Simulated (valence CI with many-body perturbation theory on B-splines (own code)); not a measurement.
## E1 transitions of Md⁶⁹⁺

Computed by configuration interaction combined with many-body perturbation theory (CI+MBPT): four valence electrons over a frozen Dirac-Fock core [Ar] 3d10, a basis of 11 s, 11 p, 10 d, 8 f, 5 g, 2 h functions for each j, with the one-electron correlation potential Σ1 (screened to all orders), the two-electron term Σ2, the three-electron term Σ3, Breit, model QED; selected single and double excitations, second order for the rest, scaled by the run's own slope (own B-spline code, finite nucleus).

No measured spectrum was set against this ion. As an estimate, large intervals hold to a few tenths of a per cent, small ones and those within an open d or f shell to about a per cent. Among the levels kept, up to 610 cm⁻¹ of a level comes from second order outside the variational space, and about a tenth of that is noise between levels of different J, which matters for small intervals.

Lines 51 to 100 of 565 in falling wavelength, among levels below 16020 × 10³ cm⁻¹, chosen from the strongest by gf and those to the six lowest levels. Wavelengths and rates use the calculated energies. Electric multipoles are in the length gauge, E1 and E2 with the static RPA response of the core. Weak lines are less certain than strong ones. Lines between different terms over intervals too small for the method are left out, as are lines whose strength nearly cancels. Where a level lies close to another of its J and parity, the split of strength between their lines is uncertain. The highest levels of a list are the least certain.

Levels are named by their leading jj configuration (3d3/2^4 stands for four electrons in 3d with j = 3/2), which in mixed levels can hold well under half, so a name can repeat and another be missing. Letters in brackets count levels of one name in rising energy.

```csv
λ vac (Å),Upper,Lower,A (s⁻¹),S (a.u.)
67.26,(4s 4p1/2^2 4d5/2) J=2,(4s^2 4p1/2 4d5/2) J=3,8.41e+10,6.32e-02
66.99,(4s 4p1/2 4d3/2 4d5/2) J=3 [d],(4s^2 4d3/2 4d5/2) J=4,3.51e+10,3.64e-02
66.93,(4s 4p1/2 4p3/2 4f7/2) J=4 [d],(4s^2 4p3/2 4f7/2) J=4,3.15e+10,4.20e-02
66.79,(4s 4p1/2 4p3/2 4d5/2) J=3 [d],(4s^2 4p3/2 4d5/2) J=3,4.92e+10,5.07e-02
66.63,(4s 4p1/2 4p3/2 4f7/2) J=3 [c],(4s^2 4p3/2 4f7/2) J=4,6.17e+10,6.30e-02
66.59,(4p1/2^2 4d3/2^2) J=2,(4s 4p1/2 4d3/2^2) J=3,1.06e+11,7.74e-02
66.29,(4s 4p1/2 4p3/2 4f7/2) J=4 [d],(4s^2 4p3/2 4f7/2) J=3,2.73e+10,3.53e-02
66.16,(4s 4p1/2 4p3/2 4d5/2) J=4 [b],(4s^2 4p3/2 4d5/2) J=4,2.84e+10,3.65e-02
66.02,(4s 4p1/2 4p3/2 4f7/2) J=5 [c],(4s^2 4p3/2 4f7/2) J=5,5.07e+10,7.92e-02
65.82,(4s 4p1/2 4p3/2 4d5/2) J=2 [d],(4s^2 4p3/2 4d5/2) J=3,6.56e+10,4.62e-02
65.60,(4s 4p1/2 4p3/2 4f5/2) J=3 [d],(4s^2 4p3/2 4f5/2) J=4,5.22e+10,5.09e-02
65.42,(4p1/2^2 4p3/2 4d5/2) J=2,(4s 4p1/2 4p3/2 4d5/2) J=3 [b],6.50e+10,4.49e-02
65.42,(4p1/2^2 4p3/2 4d5/2) J=3,(4s 4p1/2 4p3/2 4d5/2) J=4 [c],5.85e+10,5.66e-02
65.42,(4s 4p1/2 4p3/2 4f7/2) J=4 [e],(4s^2 4p3/2 4f7/2) J=5,6.11e+10,7.60e-02
64.80,(4s 4p1/2^2 4p3/2) J=1,(4s^2 4p1/2 4p3/2) J=2,1.04e+11,4.19e-02
64.13,(4s 4p1/2 4p3/2^2) J=2 [b],(4s^2 4p3/2^2) J=2,6.12e+10,3.98e-02
64.09,(4p1/2 4p3/2^3) J=1,(4s 4p3/2^3) J=2,1.01e+11,3.93e-02
63.85,(4s 4p1/2 4p3/2 4d5/2) J=3 [c],(4s^2 4p3/2 4d5/2) J=4,6.54e+10,5.88e-02
63.81,(4p1/2 4p3/2^3) J=2,(4s 4p3/2^3) J=2,5.76e+10,3.69e-02
63.21,(4p1/2^2 4p3/2 4d5/2) J=2,(4s 4p1/2 4p3/2 4d5/2) J=3 [a],4.88e+10,3.04e-02
62.98,(4p1/2^2 4p3/2^2) J=2,(4s 4p1/2 4p3/2^2) J=3,1.23e+11,7.56e-02
62.93,(4s 4p1/2 4p3/2 4d5/2) J=4 [c],(4s^2 4p3/2 4d5/2) J=4,2.87e+10,3.17e-02
62.75,(4p1/2^2 4p3/2 4d5/2) J=4,(4s 4p1/2 4p3/2 4d5/2) J=5,1.22e+11,1.34e-01
62.72,(4s 4p1/2^2 4p3/2) J=1,(4s^2 4p1/2 4p3/2) J=1,3.09e+10,1.13e-02
62.68,(4s 4p1/2 4p3/2 4d3/2) J=2 [d],(4s^2 4p3/2 4d3/2) J=3,7.41e+10,4.50e-02
62.27,(4p1/2^2 4p3/2 4d5/2) J=3,(4s 4p1/2 4p3/2 4d5/2) J=4 [b],5.52e+10,4.61e-02
62.00,(4p1/2^2 4p3/2 4d3/2) J=3,(4s 4p1/2 4p3/2 4d3/2) J=4,1.41e+11,1.16e-01
61.70,(4p1/2^2 4d3/2^2) J=2,(4s 4p1/2 4d3/2^2) J=2 [a],4.79e+10,2.77e-02
61.30,(4p1/2^2 4p3/2 4d3/2) J=2,(4s 4p1/2 4p3/2 4d3/2) J=3 [a],9.53e+10,5.42e-02
57.99,(4p1/2^2 4p3/2 4d5/2) J=4,(4s 4p1/2 4p3/2 4d5/2) J=4 [a],4.84e+10,4.19e-02
57.30,(4p1/2^2 4p3/2 4d3/2) J=1,(4s 4p1/2 4p3/2 4d3/2) J=2 [a],8.95e+10,2.49e-02
53.47,(4s 4p1/2^2 4d3/2) J=1,(4s 4p1/2^2 4p3/2) J=1,5.75e+10,1.30e-02
52.02,(4s 4p1/2^2 4d3/2) J=2,(4s 4p1/2^2 4p3/2) J=1,1.08e+10,3.76e-03
50.51,(4s^2 4p1/2 4d3/2) J=2,(4s^2 4p1/2 4p3/2) J=2,5.05e+10,1.61e-02
50.25,(4s 4p1/2 4d3/2 4d5/2) J=4 [b],(4s 4p1/2 4p3/2 4d5/2) J=4 [b],5.08e+10,2.86e-02
49.24,(4s^2 4p1/2 4d3/2) J=2,(4s^2 4p1/2 4p3/2) J=1,3.38e+09,9.95e-04
48.86,(4s 4p1/2^2 4d3/2) J=1,(4s 4p1/2^2 4p3/2) J=2,1.70e+10,2.93e-03
47.64,(4s 4p1/2^2 4d3/2) J=2,(4s 4p1/2^2 4p3/2) J=2,6.32e+10,1.69e-02
47.40,(4s 4p1/2 4d3/2 4d5/2) J=5,(4s 4p1/2 4p3/2 4d5/2) J=5,7.04e+10,4.07e-02
43.92,(4s^2 4p1/2 4d3/2) J=1,(4s^2 4p1/2 4p3/2) J=1,3.76e+10,4.72e-03
42.57,(4s 4p1/2^2 4d5/2) J=3,(4s^2 4p1/2 4d3/2) J=2,2.60e+08,6.93e-05
42.52,(4s 4p1/2 4p3/2 4f7/2) J=3 [c],(4s 4p1/2 4p3/2 4d5/2) J=2 [d],1.57e+11,4.16e-02
42.45,(4s^2 4p3/2 4f7/2) J=3,(4s^2 4p3/2 4d5/2) J=3,8.70e+10,2.30e-02
42.27,(4s^2 4d3/2 4f7/2) J=4,(4s^2 4p3/2 4f5/2) J=3,8.88e+10,2.98e-02
42.24,(4s 4p1/2 4p3/2 4f7/2) J=4 [d],(4s 4p1/2 4p3/2 4d5/2) J=3 [d],1.38e+11,4.61e-02
42.19,(4s^2 4p3/2 4f7/2) J=4,(4s^2 4p3/2 4d5/2) J=3,1.74e+11,5.81e-02
42.12,(4s 4p1/2 4p3/2 4f7/2) J=1,(4s 4p1/2 4p3/2 4d5/2) J=0,1.95e+11,2.16e-02
41.51,(4s^2 4p3/2 4f7/2) J=2,(4s^2 4p3/2 4d5/2) J=1,3.20e+11,5.64e-02
41.49,(4s 4p1/2 4p3/2 4f5/2) J=4 [c],(4s 4p1/2 4p3/2 4d5/2) J=3 [a],6.27e+10,1.99e-02
41.30,(4s 4p1/2 4p3/2 4f7/2) J=2 [b],(4s 4p1/2 4p3/2 4d5/2) J=1 [b],2.06e+11,3.59e-02
```

The calculation behind this needed 69 s of wall time on one thread of AMD EPYC 9R45 (Zen 5). The host was shared, so the time is rough.
